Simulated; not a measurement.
Calculated with an electronic-structure code (gas phase, PBE0-D4/def2-TZVP geometries, no zero-point term in ΔE). CCSD(T)/CBS adds triple-zeta CCSD(T) − MP2 to the extrapolated MP2 energy (def2 sets, frozen cores). Functionals use def2-TZVPP. Each species was taken in one conformer, which may not be the lowest.

Reaction (ligand exchange at the Si–S bond): `N[SiH2]S[SiH](N)Cl` + `CCO` → `CCO[SiH2]N` + `N[SiH](S)Cl`

CCSD(T)/CBS gives -8.0 kcal/mol.

(1) Another level gave -5.1 kcal/mol. Which?
A. SCS-MP2/def2-TZVPP
B. PBE/def2-TZVPP
C. ωB97M-V/def2-TZVPP
D. PBE0-D4/def2-TZVPP

Largest T1 diagnostic among the species: 0.011.

Results:

(1) D. PBE0-D4 -5.1, ωB97M-V -7.8, SCS-MP2/def2-TZVPP -9.1, PBE -6.5 kcal/mol.

In def2-TZVPP, CCSD(T) changes the Hartree–Fock value by +5.3 kcal/mol (the triples alone add +1.1 kcal/mol) and MP2 changes it by +6.2 kcal/mol. The D4 term adds +3.2 kcal/mol with B3LYP and +1.8 kcal/mol with PBE0; it sums over pairs of atoms, weighted by their polarisabilities, and B3LYP, whose exchange is more repulsive, gets the larger term.

B3LYP here is the variant with VWN-RPA as its local correlation; programs differ in this.

CCSD(T)/CBS has its own doubt, a few kJ/mol and more with outer-core shells, so smaller differences from it don't rank the levels.

Wall-clock times of runs on species here (8 to 14 atoms): PBE0-D4/def2-TZVPP single point (4 runs), 2.2 to 4 s each on 2 to 4 threads, plus one NVIDIA H100 GPU for one of the runs; PBE0-D4/def2-TZVP vibrational analysis (2 runs), 63 s to 2 min each on 2 threads. They ran on various AMD EPYC and Arm Neoverse processors (where recorded). Some hosts and some GPUs were shared with other jobs. The program was a development build.
